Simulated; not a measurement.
Species: Lv. Configuration: [Rn] 5f14 6d10 7p4 7d2 (a chosen configuration; the ground configuration is not known).

Method: Dirac Kohn-Sham, BP86, spin-unpolarised, spherical densities, finite nucleus; open shells fill j = l - 1/2 first; Fermi nuclear charge, rms radius 6.12 fm (estimated from 0.836 A^(1/3) + 0.57 fm); computed with a radial shooting solver on a logarithmic mesh with Libxc functionals.

Energy parts (eV):
| part | energy |
|---|---|
| total | -1421573.96 |
| kinetic | 2120161.98 |
| electron-nucleus | -4019117.35 |
| Hartree | 498082.41 |
| exchange-correlation | -20701.00 |

Orbitals (lengths in bohr, moments of r in powers of bohr; r(max) is where P^2 peaks; r(90%) holds 90 % of the orbital's charge):
| orbital | occ. | eigenvalue (eV) | <1/r> | r(90%) | <r> | r(max) |
|---|---|---|---|---|---|---|
| 1s1/2 | 2 | -211008.1 | 204.4 | 0.0176 | 0.009154 | 0.004763 |
| 2s1/2 | 2 | -43663.21 | 55.60 | 0.0610 | 0.03748 | 0.03223 |
| 2p1/2 | 2 | -42738.63 | 57.03 | 0.0509 | 0.02864 | 0.02032 |
| 2p3/2 | 4 | -29416.42 | 30.00 | 0.0699 | 0.04280 | 0.03314 |
| 3s1/2 | 2 | -11811.55 | 19.23 | 0.149 | 0.1000 | 0.09350 |
| 3p1/2 | 2 | -11319.23 | 19.46 | 0.141 | 0.09191 | 0.08445 |
| 3p3/2 | 4 | -8077.893 | 12.29 | 0.176 | 0.1172 | 0.1091 |
| 3d3/2 | 4 | -7268.200 | 12.19 | 0.155 | 0.09963 | 0.08220 |
| 3d5/2 | 6 | -6741.656 | 11.21 | 0.164 | 0.1063 | 0.08808 |
| 4s1/2 | 2 | -3448.223 | 8.117 | 0.309 | 0.2148 | 0.2075 |
| 4p1/2 | 2 | -3197.753 | 8.098 | 0.305 | 0.2096 | 0.2012 |
| 4p3/2 | 4 | -2263.264 | 5.672 | 0.368 | 0.2552 | 0.2460 |
| 4d3/2 | 4 | -1866.079 | 5.504 | 0.363 | 0.2462 | 0.2320 |
| 4d5/2 | 6 | -1721.576 | 5.154 | 0.379 | 0.2579 | 0.2431 |
| 4f5/2 | 6 | -1201.976 | 4.946 | 0.360 | 0.2368 | 0.1977 |
| 4f7/2 | 8 | -1158.965 | 4.816 | 0.367 | 0.2423 | 0.2024 |
| 5s1/2 | 2 | -939.3826 | 3.752 | 0.594 | 0.4225 | 0.4117 |
| 5p1/2 | 2 | -823.8606 | 3.668 | 0.606 | 0.4271 | 0.4135 |
| 5p3/2 | 4 | -549.2899 | 2.730 | 0.728 | 0.5146 | 0.4962 |
| 5d3/2 | 4 | -379.0683 | 2.532 | 0.776 | 0.5396 | 0.5097 |
| 5d5/2 | 6 | -341.2670 | 2.387 | 0.811 | 0.5645 | 0.5321 |
| 5f5/2 | 6 | -138.0876 | 2.045 | 0.947 | 0.6345 | 0.5618 |
| 5f7/2 | 8 | -129.5551 | 1.992 | 0.969 | 0.6492 | 0.5735 |
| 6s1/2 | 2 | -198.1681 | 1.701 | 1.18 | 0.8444 | 0.8032 |
| 6p1/2 | 2 | -153.9967 | 1.599 | 1.26 | 0.8900 | 0.8356 |
| 6p3/2 | 4 | -91.1500 | 1.200 | 1.56 | 1.105 | 1.022 |
| 6d3/2 | 4 | -38.3389 | 0.9714 | 1.95 | 1.342 | 1.178 |
| 6d5/2 | 6 | -32.5873 | 0.9068 | 2.08 | 1.426 | 1.243 |
| 7p1/2 | 2 | -17.4938 | 0.5934 | 3.16 | 2.189 | 1.923 |
| 7p3/2 | 2 | -9.2185 | 0.4336 | 4.23 | 2.901 | 2.502 |
| 7d3/2 | 2 | -1.2844 | 0.2274 | 8.68 | 5.542 | 4.232 |
| 7d5/2 | 0 | -1.0749 | 0.2084 | 9.39 | 6.021 | 4.651 |

The highest occupied level is 7d3/2 at -1.284 eV. The electron density at the nucleus is 5.053e+07 e/bohr^3.

Run on one thread of a shared host, so times are rough (Arm Neoverse V2): 0.2 s of CPU time, 0.2 s wall, 14 iterations on 2440 mesh points.
